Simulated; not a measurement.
Reactions of `S=C[SiH2]Br`.

Computed with an electronic-structure code on PBE0-D4/def2-TZVP structures; ΔE is electronic, products minus reactants. CBS: MP2 limit from def2 TZ/QZ plus the TZ coupled-cluster correction, frozen cores. This one scheme is used for every species, atoms too. Functionals use def2-TZVPP. Open shells (•) are unrestricted, without spin–orbit coupling. Spin–orbit coupling would lower the free atoms: a little for C, S, Si; clearly for Br. For Br outer-core shells are correlated without core-valence functions, so the limit isn't a true one: a few kJ/mol of doubt a bond, and 10 to 20 or more in all where bonds break to atoms. Scalar relativity is left out up to krypton. One conformer a species, not always the lowest.

| reaction | CCSD/CBS(def2) (kJ/mol) | r2SCAN-D4 (kJ/mol) |
| --- | --- | --- |
| `S=C[SiH2]Br` + `OC=S` → `S=COC=S` + `[SiH3]Br` | 43 | 26 |
| `S=C[SiH2]Br` + `[NH2][AlH2]` → `[AlH2][NH][SiH2]Br` + `C=S` | -69 | -64 |
| `S=C[SiH2]Br` + `N[SiH3]` → `[SiH3]N[SiH2]Br` + `C=S` | -72 | -67 |
| `S=C[SiH2]Br` + H–F → `F[SiH2]C=S` + HBr | -37 | -40 |
| `S=C[SiH2]Br` → Br• + C• + 3 H• + S• + Si• | 2210 | 2259 |
| `S=C[SiH2]Br` + `CNBCl` → `Cl[SiH2]Br` + `CNBC=S` | -18 | -18 |
| `S=C[SiH2]Br` + H₂O → `O[SiH2]C=S` + HBr | -1 | -7 |

(1) Give the CCSD(T)/CBS values in the same order. (An estimate is asked.)

Largest T1 diagnostic: 0.018, for `S=COC=S`.

## Answers

(1) The calculation gave: 41, -67, -70, -34, 2258, -17, 0 kJ/mol.

Wall times of runs on species here (2 to 11 atoms): PBE0-D4/def2-TZVPP single point (17 runs), 0.15 to 5.5 s each; r2SCAN-D4/def2-TZVPP single point (17 runs), 0.45 to 8 s each; PBE0-D4/def2-TZVP relaxation (17 runs), 0.76 s to 2.7 min each; PBE0-D4/def2-TZVP vibrational analysis (16 runs), 0.8 s to 3 min each. They ran on 2 to 4 threads of various AMD EPYC, Arm Neoverse and Intel Xeon processors (where recorded). Some hosts were shared, and the program was a development build.
